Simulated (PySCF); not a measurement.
Input for PySCF:
```python
from pyscf import gto, scf, dft

mol = gto.M(
    atom='''
C    -1.206386    0.785748   -0.411091
C     0.027106    1.290884   -0.293763
Si    1.213557   -0.072862    0.247381
C    -0.238140   -1.278214    0.250744
C    -1.352771   -0.632096   -0.110587
H    -2.074203    1.359000   -0.708668
H     0.246039    2.326892   -0.492070
H     1.789556    0.148960    1.574571
H     2.232005   -0.390415   -0.754786
H    -0.234511   -2.327584    0.494420
H    -2.327536   -1.094718   -0.188616
''',
    basis='cc-pvdz',
    charge=0,
    spin=0,
    verbose=4,
)

mf = dft.RKS(mol)
mf.xc = 'b3lyp'
mf = mf.density_fit(auxbasis='def2-universal-jkfit')
mf.kernel()
```

What does this run give for the HOMO energy, HOMO-LUMO gap, Mulliken (on the basis functions themselves) charges in atom order, total energy, number of basis functions, nuclear repulsion energy?


| Item | Result |
|---|---|
| HOMO energy | -6.29 eV |
| HOMO-LUMO gap | 4.85 eV |
| Mulliken (on the basis functions themselves) charges in atom order | C1 0.03, C2 -0.09, Si3 0.38, C4 -0.09, C5 0.03, H6 -0.03, H7 -0.02, H8 -0.08, H9 -0.08, H10 -0.02, H11 -0.03 |
| total energy | -445.5035 Eh |
| number of basis functions | 104 |
| nuclear repulsion energy | 201.4677 Eh |
